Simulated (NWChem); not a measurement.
System meant: InNH₃ClF₂; SMILES of its parts N.[F][In]([F])[Cl]

NWChem input:

```
start job
memory heap 200 mb stack 900 mb global 1100 mb
geometry units angstroms noautoz
  In    -0.000018    -0.212438     0.298271
  F      1.665223    -0.899125     1.072860
  F     -1.663898    -0.899844     1.075154
  Cl    -0.001214     1.885134    -0.735054
  N     -0.000914    -1.724814    -1.418388
  H     -0.001198    -1.309539    -2.350359
  H     -0.829511    -2.314571    -1.324113
  H      0.827623    -2.314767    -1.324813
end
basis spherical
  In library def2-svp
  F library def2-svp
  Cl library def2-svp
  N library def2-svp
  H library def2-svp
end
dft
  xc xpbe96 cpbe96
  iterations 150
  mulliken
end
task dft energy
```

End of the output:

```
             Grid Information
             ----------------
          Grid used for XC integration:  medium
          Radial quadrature: Mura-Knowles
          Angular quadrature: Lebedev.
          Tag              B.-S. Rad. Rad. Pts. Rad. Cut. Ang. Pts.
          ---              ---------- --------- --------- ---------
          In                  1.55      123          10.0       590
          F                   0.50       49          10.0       434
          Cl                  1.00       88          11.0       590
          N                   0.65       49          10.0       434
          H                   0.35       45          11.0       434
          Grid pruning is: on
          Number of quadrature shells:   399
          Spatial weights used:  Erf1

          Convergence Information
          -----------------------
          Convergence aids based upon iterative change in
          total energy or number of iterations.
          Levelshifting, if invoked, occurs when the
          HOMO/LUMO gap drops below (HL_TOL):  1.00D-02
          DIIS, if invoked, will attempt to extrapolate
          using up to (NFOCK): 10 stored Fock matrices.

                    Damping( 0%)  Levelshifting(0.5)       DIIS
                  --------------- ------------------- ---------------
          dE  on:    start            ASAP                start
          dE off:    2 iters        150 iters           150 iters

      Screening Tolerance Information
      -------------------------------
          Density screening/tol_rho:  1.00D-10
          AO Gaussian exp screening on grid/accAOfunc:  14
          CD Gaussian exp screening on grid/accCDfunc:  20
          XC Gaussian exp screening on grid/accXCfunc:  20
          Schwarz screening/accCoul:  1.00D-08

      Superposition of Atomic Density Guess
      -------------------------------------

      charge =      49.0 In (Indium)

      symmetry species            s     p     d     f
      number of basis functions =10     7     6
      number of cont. functions = 4     4     2
      number of closed shells   = 5     3     2
      number of open shells     = 0     1     0
      open shell occupation     = 0     1     0
 ------------------------------------------------------------------------
 atomscf:atomd: error in atom scf                   0
 ------------------------------------------------------------------------
 ------------------------------------------------------------------------
  current input line :
    25: task dft energy
 ------------------------------------------------------------------------
 ------------------------------------------------------------------------
 This error has not yet been assigned to a category
 ------------------------------------------------------------------------
 For more information see the NWChem manual at https://nwchemgit.github.io

0:atomscf:atomd: error in atom scf:Received an Error in Communication
```

Task: Find the fault in this run and fix the input.

Result: The run crashed. Cause: the def2 basis of a heavy element holds valence functions alone and wants its effective core potential (without it all electrons must fit into that basis). This input runs:
```
start job
memory heap 200 mb stack 900 mb global 1100 mb
geometry units angstroms noautoz
  In    -0.000018    -0.212438     0.298271
  F      1.665223    -0.899125     1.072860
  F     -1.663898    -0.899844     1.075154
  Cl    -0.001214     1.885134    -0.735054
  N     -0.000914    -1.724814    -1.418388
  H     -0.001198    -1.309539    -2.350359
  H     -0.829511    -2.314571    -1.324113
  H      0.827623    -2.314767    -1.324813
end
basis spherical
  * library def2-svp
end
ecp
  In library def2-ecp
end
dft
  xc xpbe96 cpbe96
  iterations 150
  mulliken
end
task dft energy
```
It converges to -905.91803 Ha (PBE/def2-SVP with def2 effective core potentials on In).
